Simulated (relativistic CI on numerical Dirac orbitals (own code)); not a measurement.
Radial Dirac CI calculation of Es III.

Command:

```sh
python run_levels.py task.json out
```

Input:

```
atom Es  Z=99  charge=2  electrons=97
nucleus A=252  rms_radius_fm=5.8505
hamiltonian dirac-coulomb  breit=on  qed=on  c_scale=1
orbitals kli  potential=per-configuration
slater_scale 1
correlation none
mixing on
grid step=0.0125 r_max=107.9
scf mixing=1.3 start=green max_iterations=50 tolerance=2e-08 node_fill=0.05
configurations
  [Rn] 5f11
  [Rn] 5f10 7s
  [Rn] 5f9 7s2
end
```

Output:

```
SCF 1: [Rn] 5f11
 iter      energy (Ha)   residual   last orbital (Ha)
    1    -33894.125687   3.16e+00     -3.10367
    2    -33636.720651   1.38e+01     -0.64641
    3    -33944.257619   8.86e-01     -3.20163
    4    -33950.919892   7.70e-01     -2.36920
    5    -33951.921359   4.20e-01     -2.11303
    6    -33951.995702   3.18e-01     -1.96487
    7    -33952.081452   1.22e-01     -1.73246
    8    -33952.055747   2.29e-01     -1.90029
    9    -33952.086832   3.20e-03     -1.56824
   10    -33952.085851   1.64e-02     -1.54132
   11    -33952.087697   1.05e-03     -1.56141
   12    -33952.087655   7.88e-04     -1.56121
   13    -33952.087473   1.75e-04     -1.56064
   14    -33952.087516   4.78e-05     -1.56077
   15    -33952.087507   7.22e-07     -1.56074
   16    -33952.087507   1.11e-06     -1.56074
   17    -33952.087507   4.25e-08     -1.56074
   18    -33952.087507   6.40e-09     -1.56074
SCF 2: [Rn] 5f10 7s
 iter      energy (Ha)   residual   last orbital (Ha)
    1    -33898.003046   3.04e+00     -1.19051
    2    -33670.233847   1.24e+01     -0.44929
    3    -33944.998884   8.50e-01     -1.63826
    4    -33950.915861   7.77e-01     -1.12591
    5    -33951.815935   4.20e-01     -0.98206
    6    -33951.754520   4.86e-01     -1.03870
    7    -33951.967645   3.44e-02     -0.72546
    8    -33951.968427   4.16e-02     -0.71657
    9    -33951.982496   2.30e-02     -0.73267
   10    -33951.980557   1.37e-03     -0.72072
      ... 6 steps not shown
SCF 3: [Rn] 5f9 7s2
 iter      energy (Ha)   residual   last orbital (Ha)
    1    -33901.360777   2.90e+00     -1.19051
    2    -33747.543931   1.02e+01     -0.48332
    3    -33946.708547   7.59e-01     -1.54835
    4    -33950.961585   6.27e-01     -1.09199
    5    -33951.577502   3.15e-01     -0.95927
    6    -33951.505151   4.07e-01     -1.03274
    7    -33951.656533   5.44e-02     -0.75120
    8    -33951.661494   5.07e-02     -0.74184
    9    -33951.670517   9.72e-03     -0.77286
   10    -33951.669704   9.55e-04     -0.76847
   11    -33951.669564   9.08e-05     -0.76811
   12    -33951.669576   3.84e-06     -0.76814
   13    -33951.669577   6.38e-07     -0.76814
   14    -33951.669577   1.33e-07     -0.76814
   15    -33951.669577   1.16e-08     -0.76814
orbital energies (Ha): 5p3/2 -9.9269  5d3/2 -5.8534  5d5/2 -5.3706  6s -2.8964  6p1/2 -2.0712  6p3/2 -1.5607  5f5/2 -0.9746  5f7/2 -0.9100
configuration averages (Ha): Dirac-Coulomb, Breit, QED
  5f11                        -33952.087507   49.320110   35.247391
  5f10 7s                     -33951.980660   49.324543   35.249403
  5f9 7s2                     -33951.669577   49.329630   35.251784
levels: no., configuration, term, J, E (cm-1), weight
   1 5f11                   4I*  15/2             0.0  0.92
   2 5f10 7s                6I   17/2          7097.7  0.80
   3 5f10 7s                4I   15/2          9380.2  0.59
   4 5f11                   2G*  9/2          10427.3  0.38
   5 5f11                   4I*  13/2         10660.5  0.98
   6 5f11                   2H*  11/2         11576.8  0.50
   7 5f11                   4S*  3/2          16102.8  0.33
   8 5f10 7s                6I   15/2         18070.3  0.70
   9 5f11                   4I*  9/2          18703.7  0.42
  10 5f10 7s                6I   13/2         19096.2  0.55
  11 5f10 7s                4G   11/2         21050.5  0.36
  12 5f11                   4I*  11/2         21302.1  0.49
  13 5f10 7s                2G   9/2          22378.0  0.23
  14 5f11                   4F*  7/2          22729.7  0.84
lowest total energy -33867.687288 Ha
end: converged
```

Against the reference input this run has: SCF mixing 1.3. The reference run ends at -33867.687288 Ha with Breit and QED terms. The iteration limit was 50 against 150. The change (SCF mixing 1.3) leaves the energy and the levels as they were.

With so few configurations and no correlation, terms lie too far apart (by 10 to 50 % or more near neutrality), their order can be wrong, and levels of other configurations are missing. Terms and fine structure of an open d or f shell near neutrality can be off by tens of per cent either way. Levels that differ in their count of f electrons can be misplaced by tens of thousands of cm⁻¹.
